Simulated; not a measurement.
CoBr(CO)4 (CoC₄BrO₄). Total charge 0; singlet. Geometry PBE0-D4/def2-SVP.

```xyz
10

Co   -0.032   -0.077   -0.039
Br   -0.876   -2.085   -1.052
C     0.590    1.394    0.702
O     0.991    2.344    1.180
C    -1.553    0.698   -0.663
O    -2.517    1.138   -1.071
C     1.385   -0.290   -1.159
O     2.248   -0.464   -1.876
C    -0.090   -1.016    1.516
O    -0.146   -1.642    2.462
```

The 6-31G sets use Cartesian d functions. The restricted singlet is unstable towards broken spin symmetry in Hartree–Fock (as tested in another run); at HF/STO-3G, HF/6-31G this wasn't settled.

(1) Estimate the orbital energies around the gap (eV) with HF/STO-3G, HF/6-31G, PBE-D4/def2-TZVPD, r2SCAN-D4/def2-TZVPD, PBE0-D4/def2-TZVPD.

Answers

(1) 
| orbital | HF/STO-3G | HF/6-31G | PBE-D4/def2-TZVPD | r2SCAN-D4/def2-TZVPD | PBE0-D4/def2-TZVPD |
| --- | --- | --- | --- | --- | --- |
| HOMO−9 | -15.45 | -18.34 | -11.79 | -12.21 | -13.47 |
| HOMO−8 | -15.33 | -18.34 | -11.54 | -12.04 | -13.40 |
| HOMO−7 | -14.54 | -17.98 | -11.53 | -12.03 | -13.40 |
| HOMO−6 | -12.57 | -15.72 | -8.60 | -8.84 | -10.08 |
| HOMO−5 | -12.42 | -15.71 | -8.31 | -8.67 | -10.08 |
| HOMO−4 | -9.76 | -11.92 | -8.31 | -8.66 | -9.45 |
| HOMO−3 | -8.37 | -11.91 | -7.19 | -7.43 | -8.46 |
| HOMO−2 | -7.30 | -11.13 | -7.19 | -7.42 | -8.45 |
| HOMO−1 | -7.04 | -10.01 | -6.26 | -6.51 | -7.46 |
| HOMO | -3.53 | -10.01 | -6.26 | -6.50 | -7.46 |
| LUMO | 5.01 | 1.51 | -4.07 | -3.98 | -2.64 |
| LUMO+1 | 5.37 | 1.51 | -2.56 | -2.47 | -1.62 |
| LUMO+2 | 5.68 | 1.90 | -2.56 | -2.47 | -1.62 |
| LUMO+3 | 5.99 | 2.25 | -2.22 | -2.01 | -1.13 |
| LUMO+4 | 6.35 | 2.25 | -2.13 | -1.99 | -1.13 |
| LUMO+5 | 6.98 | 3.03 | -2.12 | -1.98 | -1.05 |

Timing: 5 timed runs behind this (inputs of 10 atoms) took 1.9 to 22 s of wall time each (median 9.5 s), on 4 threads of Arm Neoverse V2. Of these: PBE-D4/def2-TZVPD single point, 9.5 s; r2SCAN-D4/def2-TZVPD single point, 18 s; PBE0-D4/def2-TZVPD single point, 22 s. Launch command: `dft run in.yaml --threads 4 --pin off --events-out ev --progress --plain --max-ram 4787MiB`. This isn't a like-for-like benchmark. The hosts were shared, and the program was a development build.
